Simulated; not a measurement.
Gas-phase electronic energies from the program, PBE0-D4/def2-TZVP geometries. CCSD(T)/CBS adds triple-zeta CCSD(T) − MP2 to the extrapolated MP2 energy (def2 sets, frozen cores). DFT in def2-TZVPP. B3LYP here is the variant with VWN-RPA as its local correlation; programs differ in this. Each species was taken in one conformer, which may not be the lowest.

`NB(Cl)Cl` + `C=CB1C[SiH2]1` → `C=CB(Cl)Cl` + `NB1C[SiH2]1`  (redistribution)

`NB(Cl)Cl`:

Cartesian coordinates in Å:
```
N 0.155 -0.235 -0.758
B -0.110 0.167 0.539
Cl -1.699 0.795 0.968
Cl 1.139 0.054 1.776
H 1.050 -0.597 -1.037
H -0.535 -0.184 -1.488
```

`C=CB1C[SiH2]1`:

Cartesian coordinates in Å:
```
C -1.330 0.961 1.665
C -0.891 1.139 0.415
B 0.257 0.309 -0.158
C 0.774 -0.070 -1.525
Si 0.984 -1.479 -0.161
H -0.875 0.212 2.307
H -2.142 1.545 2.090
H -1.368 1.910 -0.191
H 1.849 -0.042 -1.722
H 0.202 0.049 -2.443
H 2.419 -1.849 -0.167
H 0.119 -2.686 -0.110
```

`C=CB(Cl)Cl`:

Cartesian coordinates in Å:
```
C -1.070 0.311 0.709
C 0.199 0.426 0.314
B 0.833 -0.470 -0.762
Cl 2.508 -0.239 -1.214
Cl -0.070 -1.735 -1.569
H -1.497 0.955 1.471
H -1.727 -0.438 0.279
H 0.821 1.191 0.772
```

`NB1C[SiH2]1`:

Z-matrix (Å, degrees):
```
C
B 1 1.561
Si 1 1.905 2 67.4
H 1 1.090 2 118.6 3 110.7
H 1 1.090 2 118.2 3 -109.9
N 2 1.375 1 139.1 3 -179.5
H 3 1.484 1 116.3 2 -112.2
H 3 1.484 1 116.4 2 111.9
H 6 1.006 2 123.0 1 179.9
H 6 1.008 2 123.0 1 -0.2
```

```json
{"level": "r2SCAN-D4", "ΔE (kcal/mol)": "-1.3"}
{"level": "PBE", "ΔE (kcal/mol)": "-1.4"}
{"level": "B3LYP", "ΔE (kcal/mol)": "-1.6"}
{"level": "SCS-MP2/def2-TZVPP", "ΔE (kcal/mol)": "-1.0"}
{"level": "HF/def2-QZVPP", "ΔE (kcal/mol)": "-2.0"}
{"level": "SCS-MP2/def2-QZVPP", "ΔE (kcal/mol)": "-0.9"}
{"level": "HF/CBS(def2)", "ΔE (kcal/mol)": "-2.0"}
{"level": "CCSD/CBS(def2)", "ΔE (kcal/mol)": "-1.4"}
```

Task: What does CCSD(T)/CBS give? (Best estimate.)

Result: The calculation gave: -1.1 kcal/mol. The listed levels differ from it by -0.2, -0.3, -0.5, 0.1, -0.9, 0.2, -0.9, -0.3 kcal/mol.

Largest T1 diagnostic among the species: 0.013.

In def2-TZVPP, CCSD(T) changes the Hartree–Fock value by +0.9 kcal/mol (the triples alone add +0.3 kcal/mol) and MP2 changes it by +1.4 kcal/mol.

CCSD(T)/CBS has its own doubt, a few kJ/mol and more with outer-core shells, so smaller differences from it don't rank the levels.

Wall-clock times of runs on species here (6 to 12 atoms): PBE0-D4/def2-TZVPP single point (4 runs), 2.3 to 3.5 s each on 2 to 4 threads; r2SCAN-D4/def2-TZVPP single point (4 runs), 3.7 to 6.5 s each on 2 to 4 threads; MP2/def2-QZVPP single point (4 runs), 10 to 26 s each on 2 to 4 threads; PBE0-D4/def2-TZVP relaxation (4 runs), 18 to 55 s each on 2 to 4 threads; CCSD(T)/def2-TZVPP single point (4 runs), 15 s to 2.4 min each on 2 to 4 threads, plus one NVIDIA H100 GPU for one of the runs; PBE0-D4/def2-TZVP vibrational analysis (3 runs), 59 s to 2.5 min each on 2 to 4 threads. They ran on various AMD EPYC and Arm Neoverse processors (where recorded). Some hosts and some GPUs were shared with other jobs. The program was a development build.
